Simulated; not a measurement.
Total energies of InH2(iPr) (C₃H₉In) from the program at PBE-D4/def2-TZVP, gas phase (1 Eh = 27.2114 eV = 2625.5 kJ/mol). The reference geometry is relaxed at PBE0-D4/def2-SVP.

```xyz
13

In    0.7690   -1.5975    0.9701
H     1.4032   -1.8819    2.5663
H     0.7971   -2.8954   -0.1957
C    -0.0569    0.3357    0.3335
C    -1.4686    0.1663   -0.2160
C     0.8692    0.9907   -0.6862
H    -0.0966    0.9690    1.2355
H    -2.1703   -0.2396    0.5312
H    -1.4935   -0.5073   -1.0895
H    -1.8840    1.1357   -0.5514
H     0.4640    1.9640   -1.0226
H     1.8763    1.1879   -0.2831
H     0.9911    0.3725   -1.5922
```

| state | geometry | energy (Eh) |
| --- | --- | --- |
| charge 0 singlet | reference | -309.70220 |
| charge 1 doublet | reference | -309.39056 |
| charge 1 doublet | relaxed at PBE0-D4/def2-SVP | -309.42187 |
| free In atom (doublet) | – | -190.11735 |
| free H atom (doublet) | – | -0.49962 |
| free C atom (triplet) | – | -37.79597 |

In the def2 sets In takes a core potential; there is no spin–orbit coupling.

Question: Work out the vertical ionisation energy to the doublet.

Answer: E(charge 1 doublet) − E(charge 0 singlet) = -309.39056 − (-309.70220) = 0.31164 Eh = 8.48 eV. For comparison, −ε of the highest occupied level is 5.68 eV at this level, 2.80 eV less.

Question: How much does the charge 1 doublet relax, and what is the adiabatic ionisation energy?

Answer: Relaxation: -309.39056 − (-309.42187) = 0.03131 Eh = 0.85 eV. Adiabatic ionisation energy: 0.28033 Eh = 7.63 eV, without zero-point energy. 

Question: What is the binding energy per atom against free atoms?

Answer: Atoms: 1 × (-190.11735) + 9 × (-0.49962) + 3 × (-37.79597) = -308.00184 Eh. Binding: -308.00184 − (-309.70220) = 1.70036 Eh = 46.27 eV, or 3.56 eV for each of 13 atoms (no zero-point energy, no counterpoise term).

Cost: 3 timed runs behind this (PBE-D4/def2-TZVP single point; inputs of 13 atoms) needed 1.6 to 3.3 s of wall time each, on 4 threads of Arm Neoverse V2. Launch command: `dft run in.yaml --threads 4 --pin off --events-out ev --progress --plain --max-ram 3916MiB`. The hosts were shared, so the times are rough. The program was a development build.
